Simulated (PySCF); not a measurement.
Mean harmonic wavenumber (cm⁻¹) of eight silicon and germanium compounds: PBE-D3(BJ) beside r2SCAN-D4, computed with PySCF for isolated molecules in the bases named; differences from unrounded values. The eight are the first of their class met in an unordered collection, after screening for sound electronic states; none was chosen by its value. Each level has its own optimised geometry.

```json
[
 {"molecule": "C2H9ClOSi2, SMILES CO[Si@H](Cl)[SiH2]C", "basis": "def2-SVP", "r2SCAN-D4": "1203", "PBE-D3(BJ)": "(withheld)", "difference": "(withheld)"},
 {"molecule": "C3H7NOSi, SMILES C1([SiH3])OCCN=1", "basis": "def2-SVP", "r2SCAN-D4": "1275", "PBE-D3(BJ)": "(withheld)", "difference": "(withheld)"},
 {"molecule": "C2H6GeO2, SMILES C=C[O][GeH2][OH]", "basis": "def2-SVP", "r2SCAN-D4": "1235", "PBE-D3(BJ)": "1201", "difference": "-34"},
 {"molecule": "C2H12OSi3, SMILES CCO[SiH2][SiH2][SiH3]", "basis": "def2-SVP", "r2SCAN-D4": "1183", "PBE-D3(BJ)": "1151", "difference": "-32"},
 {"molecule": "C₂H₈N₂Si, SMILES C([SiH](N)N)=C", "basis": "def2-SVP", "r2SCAN-D4": "1363", "PBE-D3(BJ)": "1333", "difference": "-31"},
 {"molecule": "Se(Br)(OSiH3) (BrH3OSeSi), SMILES [SiH3]O[Se]Br", "basis": "def2-SVP", "r2SCAN-D4": "881", "PBE-D3(BJ)": "(withheld)", "difference": "(withheld)"},
 {"molecule": "CH₅FN₂Si₂, SMILES F[Si@@H]1C=N[SiH2]N1", "basis": "def2-SVP", "r2SCAN-D4": "1084", "PBE-D3(BJ)": "1052", "difference": "-32"},
 {"molecule": "Si(H)(OH)(SeH)2 (H₄OSe₂Si), SMILES O[SiH]([SeH])[SeH]", "basis": "def2-SVP", "r2SCAN-D4": "976", "PBE-D3(BJ)": "946", "difference": "-30"}
]
```

### Question
Fill in the missing entries. (An estimate is asked for; the answer gives what the named calculation found.)

### Answer

- C2H9ClOSi2, SMILES CO[Si@H](Cl)[SiH2]C, PBE-D3(BJ): 1171
- C2H9ClOSi2, SMILES CO[Si@H](Cl)[SiH2]C, difference: -32
- C3H7NOSi, SMILES C1([SiH3])OCCN=1, PBE-D3(BJ): 1239
- C3H7NOSi, SMILES C1([SiH3])OCCN=1, difference: -35
- Se(Br)(OSiH3) (BrH3OSeSi), SMILES [SiH3]O[Se]Br, PBE-D3(BJ): 852
- Se(Br)(OSiH3) (BrH3OSeSi), SMILES [SiH3]O[Se]Br, difference: -29

PBE-D3(BJ) lies below r2SCAN-D4 in 8 and above it in 0 of the eight; the mean signed difference is -32 and the largest -35 cm⁻¹.
